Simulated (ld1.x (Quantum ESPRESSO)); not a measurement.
Building the TM potential for Th (Z = 90) (LDA (PZ), fully relativistic).

The input file (ld1.x (Quantum ESPRESSO) 7.5):

```
&input
   title='Th', zed=90., rel=2, dft='PZ', iswitch=3,
   config='[Rn] 5f0 6d2 7s1 7p0', rel_dist='average',
   nld=7, rlderiv=4.55, eminld=-6.0, emaxld=5.0, deld=0.02
 /
 &inputp
   pseudotype=2, tm=.true., lloc=0,
   nlcc=.false.,
   file_pseudopw='Th.UPF', file_wfcaegen='ae.wfc', file_wfcncgen='nc.wfc', file_beta='beta', file_chi='chi'
 /
4
6P  2  1   6.00   0.00  2.00  2.00  0.0
6D  3  2   2.00   0.00  4.20  4.20  0.0
5F  4  3   0.00   0.00  2.10  2.10  0.0
6S  1  0   2.00   0.00  2.05  2.05  0.0
 &test
   configts(1)='5f0 6s2 6p6 6d2 7s1 7p0'
 /
```

Command:

```bash
ld1.x < Th.in > Th.out
```

The program printed (shortened: banner, matrices, multipoles, cross overlaps and the repeated all-electron block are left out):

```
[... start of the log left out ...]
     Wfc 6D LC norm =  0.99992975 SC norm =  0.00006954 missing  0.00000071

     Wfc 5F LC norm =  0.99974585 SC norm =  0.00025415 missing  0.00000000

     Wfc 5F LC norm =  0.99975717 SC norm =  0.00024276 missing  0.00000006

      Wfc   6P  rcut= 2.014  Using Troullier-Martins method

      Wfc   6P  rcut= 2.014  Using Troullier-Martins method

      Wfc   6D  rcut= 4.159  Using Troullier-Martins method

      Wfc   6D  rcut= 4.159  Using Troullier-Martins method

      Wfc   5F  rcut= 2.117  Using Troullier-Martins method

      Wfc   5F  rcut= 2.117  Using Troullier-Martins method

     ------------------- End of pseudopotential generation -------------------

     Computing logarithmic derivative in   4.56747

       Warning: n=2, l=0 expected 1 nodes, found 0
       Setting wfc to zero for this iteration
       (This warning will only be printed once per wavefunction)

       Warning: n=3, l=2 expected 0 nodes, found 1
       Setting wfc to zero for this iteration
       (This warning will only be printed once per wavefunction)

 %%%%%%%%%%%%%%%%%%%%%%%%%%%%%%%%%%%%%%%%%%%%%%%%%%%%%%%%%%%%%%%%%%%%%%%%%%%%%%
     Error in routine run_pseudo (1):
     Errors in PS-KS equation
 %%%%%%%%%%%%%%%%%%%%%%%%%%%%%%%%%%%%%%%%%%%%%%%%%%%%%%%%%%%%%%%%%%%%%%%%%%%%%%

     stopping ...
```

The run stopped because the pseudo-atom solver did not find the valence states with the expected number of nodes, which is the usual sign of a ghost state.

The run took about 0.94 s on one core of a shared server CPU.
